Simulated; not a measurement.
Program: an electronic-structure code.

input.yaml

```yaml
crystal:
  periodic: [false, false, false]
  atoms:
    - { symbol: Al, position_ang: [-0.168394, -0.217618, 0.14499] }
    - { symbol: Cl, position_ang: [-0.000725, 0.428523, 2.184813] }
    - { symbol: O, position_ang: [1.139752, -0.830896, -0.677135] }
    - { symbol: Si, position_ang: [2.568147, -1.374463, -1.342606] }
    - { symbol: H, position_ang: [2.339204, -1.758636, -2.841057] }
    - { symbol: H, position_ang: [3.694063, -0.33254, -1.206002] }
    - { symbol: H, position_ang: [2.839093, -2.63704, -0.624817] }
    - { symbol: O, position_ang: [-1.693963, -0.062699, -0.458804] }
    - { symbol: H, position_ang: [-0.018394, -0.117618, 0.14499] }
basis:
  gaussian: { orbitals: "6-31G" }
hamiltonian:
  xc: hf
md:
  timestep: 0.5
  n_steps: 25
  ensemble: nvt_nose_hoover
  temperature: 1500.0
  initial_velocities: maxwell_boltzmann
  seed: 164964
  nose_hoover: { tau: 3.0, chain_length: 1 }
```

Launched with:

```bash
$ dft run input.yaml --threads 1 --pin off --max-ram 2048MiB --backend cpu --events-out ev --progress --plain --runs-dir out
```

Task: What happens when this is run, and what is wrong with the input?

Result: The last atom was typed 0.18 Å from the first. The program accepted the input, but its numbers aren't properties of this system. The run went to its last step.

```
md step     0: t =     0.00 fs  T =  1500.0 K  F+E_penalty+E_count = -30654.99579969 eV  E_kin = 1.357230 eV  conserved = -30653.63856970 eV  (45 SCF iters)
md step     1: t =     0.50 fs  T =   574.4 K  F+E_penalty+E_count = -31074.72179282 eV  E_kin = 0.519724 eV  conserved = -25511.75080258 eV  (120 SCF iters)
md step     2: t =     1.00 fs  T =     0.0 K  F+E_penalty+E_count = -31074.73784624 eV  E_kin = 0.000000 eV  conserved = -25511.75088135 eV  (73 SCF iters)
md step     3: t =     1.50 fs  T =     0.0 K  F+E_penalty+E_count = -31074.75369876 eV  E_kin = 0.000000 eV  conserved = -25511.75095865 eV  (72 SCF iters)
md step     4: t =     2.00 fs  T =     0.0 K  F+E_penalty+E_count = -31074.76924368 eV  E_kin = 0.000000 eV  conserved = -25511.75103411 eV  (71 SCF iters)
md step     5: t =     2.50 fs  T =     0.0 K  F+E_penalty+E_count = -31074.78448810 eV  E_kin = 0.000000 eV  conserved = -25511.75110799 eV  (72 SCF iters)
md step     6: t =     3.00 fs  T =     0.0 K  F+E_penalty+E_count = -31074.79943866 eV  E_kin = 0.000000 eV  conserved = -25511.75118020 eV  (72 SCF iters)
md step     7: t =     3.50 fs  T =     0.0 K  F+E_penalty+E_count = -31074.81410196 eV  E_kin = 0.000000 eV  conserved = -25511.75125079 eV  (72 SCF iters)
md step     8: t =     4.00 fs  T =     0.0 K  F+E_penalty+E_count = -31074.82848446 eV  E_kin = 0.000000 eV  conserved = -25511.75131980 eV  (72 SCF iters)
md step     9: t =     4.50 fs  T =     0.0 K  F+E_penalty+E_count = -31074.84259254 eV  E_kin = 0.000000 eV  conserved = -25511.75138731 eV  (71 SCF iters)
md step    10: t =     5.00 fs  T =     0.0 K  F+E_penalty+E_count = -31074.85643226 eV  E_kin = 0.000000 eV  conserved = -25511.75145323 eV  (74 SCF iters)
md step    11: t =     5.50 fs  T =     0.0 K  F+E_penalty+E_count = -31074.87000972 eV  E_kin = 0.000000 eV  conserved = -25511.75151767 eV  (76 SCF iters)
md step    12: t =     6.00 fs  T =     0.0 K  F+E_penalty+E_count = -31074.92250051 eV  E_kin = 0.000000 eV  conserved = -25511.75164294 eV  (345 SCF iters)
md step    13: t =     6.50 fs  T =     0.0 K  F+E_penalty+E_count = -31074.93532394 eV  E_kin = 0.000000 eV  conserved = -25511.75170253 eV  (132 SCF iters)
md step    14: t =     7.00 fs  T =     0.0 K  F+E_penalty+E_count = -31074.94791031 eV  E_kin = 0.000000 eV  conserved = -25511.75176079 eV  (132 SCF iters)
md step    15: t =     7.50 fs  T =     0.0 K  F+E_penalty+E_count = -31074.96026491 eV  E_kin = 0.000000 eV  conserved = -25511.75181775 eV  (132 SCF iters)
md step    16: t =     8.00 fs  T =     0.0 K  F+E_penalty+E_count = -31074.97239271 eV  E_kin = 0.000000 eV  conserved = -25511.75187323 eV  (132 SCF iters)
md step    17: t =     8.50 fs  T =     0.0 K  F+E_penalty+E_count = -31074.98429918 eV  E_kin = 0.000000 eV  conserved = -25511.75192768 eV  (131 SCF iters)
md step    18: t =     9.00 fs  T =     0.0 K  F+E_penalty+E_count = -31074.99598933 eV  E_kin = 0.000000 eV  conserved = -25511.75198119 eV  (131 SCF iters)
md step    19: t =     9.50 fs  T =     0.0 K  F+E_penalty+E_count = -31075.00746744 eV  E_kin = 0.000000 eV  conserved = -25511.75203324 eV  (131 SCF iters)
md step    20: t =    10.00 fs  T =     0.0 K  F+E_penalty+E_count = -31075.01873847 eV  E_kin = 0.000000 eV  conserved = -25511.75208411 eV  (131 SCF iters)
md step    21: t =    10.50 fs  T =     0.0 K  F+E_penalty+E_count = -31075.02980710 eV  E_kin = 0.000000 eV  conserved = -25511.75213386 eV  (131 SCF iters)
md step    22: t =    11.00 fs  T =     0.0 K  F+E_penalty+E_count = -31075.04067780 eV  E_kin = 0.000000 eV  conserved = -25511.75218251 eV  (131 SCF iters)
md step    23: t =    11.50 fs  T =     0.0 K  F+E_penalty+E_count = -31075.05135498 eV  E_kin = 0.000000 eV  conserved = -25511.75223007 eV  (132 SCF iters)
md step    24: t =    12.00 fs  T =     0.0 K  F+E_penalty+E_count = -31075.06184296 eV  E_kin = 0.000000 eV  conserved = -25511.75227657 eV  (132 SCF iters)
md step    25: t =    12.50 fs  T =     0.0 K  F+E_penalty+E_count = -31075.07214594 eV  E_kin = 0.000000 eV  conserved = -25511.75232203 eV  (259 SCF iters)
Total energy: -31075.07214594 eV, -1141.9878379230 hartree
Atom 0 at    -0.311816    -0.325843     0.152035 Å, force     8.457938    -1.438916     1.749758 eV/Å
Atom 1 at    -0.003948     0.429228     2.184514 Å, force     0.187960    -0.010276     0.279071 eV/Å
Atom 2 at     1.136913    -0.827729    -0.671195 Å, force    -1.241931     0.717857     1.041777 eV/Å
Atom 3 at     2.566034    -1.375302    -1.346619 Å, force    -0.404874    -0.499964    -0.735058 eV/Å
Atom 4 at     2.326938    -1.752322    -2.827558 Å, force     0.314965     0.436714     0.816421 eV/Å
Atom 5 at     3.692424    -0.342099    -1.221124 Å, force    -0.468460    -0.374463    -0.018600 eV/Å
Atom 6 at     2.874950    -2.647680    -0.627512 Å, force     0.409916     0.117178    -0.026434 eV/Å
Atom 7 at    -1.704769    -0.060125    -0.468626 Å, force    -7.068611     1.188723    -3.103847 eV/Å
Atom 8 at     4.187493     2.700613     0.144646 Å, force    -0.186904    -0.136852    -0.003086 eV/Å
Dipole moment:     1.855980     0.431942    -0.251584 e Å
```

Timing: the run behind this (9 atoms in its input) took 71 s (wall time) on one thread of Arm Neoverse V1, with a peak memory of 0.13 GiB. The host was shared, and the program was a development build.
